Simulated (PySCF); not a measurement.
Species: C₆H₇F₃Ge.
SMILES with atom numbers: `[F:1][C:2]([F:3])=[C:4]([F:5])[GeH:6]1[CH2:7][CH:8]=[CH:9][CH2:10]1`

Structure used (PBE0-D3(BJ)/def2-SVP), in Å, numbered top down from 1:
```xyz
17
C6H7F3Ge angstrom
F      1.509   -0.956    1.559
C      2.350   -0.893    0.549
F      3.536   -1.331    0.880
C      1.988   -0.429   -0.649
F      2.919   -0.404   -1.616
Ge     0.191    0.219   -1.058
C     -0.393    1.637    0.175
C     -1.509    0.969    0.929
C     -1.887   -0.281    0.625
C     -1.206   -1.040   -0.480
H      0.207    0.578   -2.551
H      0.423    1.957    0.843
H     -0.735    2.540   -0.357
H     -2.011    1.517    1.735
H     -2.699   -0.763    1.181
H     -1.903   -1.289   -1.297
H     -0.781   -1.994   -0.128
```

Definitions: NICS(0) = −σiso at the ring centroid; NICS(1) = −σiso and NICS(1)zz = −σzz at ±1 Å along the ring normal z. Level: GIAO PBE0/pcSseg-1 (PySCF, non-relativistic, gas phase) on the PBE0-D3(BJ)/def2-SVP geometry, one conformer. Spin–orbit coupling is left out although an atom past zinc is present.

Ring bond lengths (Å), with Mayer bond orders in brackets: Ge6–C7 1.968 (0.95), C7–C8 1.503 (1.00), C8–C9 1.341 (1.91), C9–C10 1.503 (1.00), C10–Ge6 1.967 (0.94).

Task: What do the NICS probes read (ppm)?

Result: 
```tsv
ring	type	NICS(0)	NICS(1), two faces	NICS(1)zz, two faces	rms pucker (Å)	centre to ring atoms, mean (Å)
Ge6–C7–C8–C9–C10	5-membered ring with Ge; formal bonds 1 double, 4 single	-3.0	-3.5 / -3.3	-3.1 / -4.3	0.02	1.40
```

Task: What can be read from them?

Result: 
- Ge6–C7–C8–C9–C10: mean NICS(1)zz -3.7 ppm, shielded. Ge6, C7, C10 have four or more neighbours, so the value isn't read as a sign of a π ring current.

Task: What field does 7.05 T along the ring normal induce along that normal at the second NICS(1) probe listed for ring Ge6–C7–C8–C9–C10, 1 Å off the ring?

Result: NICSzz × B0 = -4.3 ppm × 7.05 T = -30 μT, against the applied field.

Task: Give the inner angles of the rings and the Hirshfeld charges of the ring atoms.

Result: 
- Ge6–C7–C8–C9–C10: Ge6 93.8° (+0.367 e), C7 102.4° (-0.155 e), C8 120.6° (-0.055 e), C9 120.6° (-0.055 e), C10 102.4° (-0.156 e); sum 539.8° against 540° for a flat convex ring.

Task: How do the values depend on the level or the medium?

Result: 
```json
{"level": "PBE0/pcSseg-1, gas", "NICS(0), Ge6–C7–C8–C9–C10": "-3.0", "mean NICS(1)zz, Ge6–C7–C8–C9–C10": "-3.7"}
{"level": "wB97X-D/pcSseg-1, gas", "NICS(0), Ge6–C7–C8–C9–C10": "-2.8", "mean NICS(1)zz, Ge6–C7–C8–C9–C10": "-3.5"}
{"level": "PBE0/pcSseg-1, IEF-PCM acetone", "NICS(0), Ge6–C7–C8–C9–C10": "-2.9", "mean NICS(1)zz, Ge6–C7–C8–C9–C10": "-3.7"}
{"level": "PBE0/pcSseg-1, IEF-PCM dimethylsulfoxide", "NICS(0), Ge6–C7–C8–C9–C10": "-2.9", "mean NICS(1)zz, Ge6–C7–C8–C9–C10": "-3.7"}
```

The geometry is the same throughout; the continuum's cavity takes Bondi-type radii × 1.2.

Wall time of the runs with 17 atoms in the input: PBE0/pcSseg-1 NMR shielding (3 runs), 38 to 52 s each; wB97X-D/pcSseg-1 NMR shielding, 51 s. They ran on one thread of Arm Neoverse V2. The times give a sense of scale, and aren't a controlled comparison. The hosts were shared, so the times are rough.
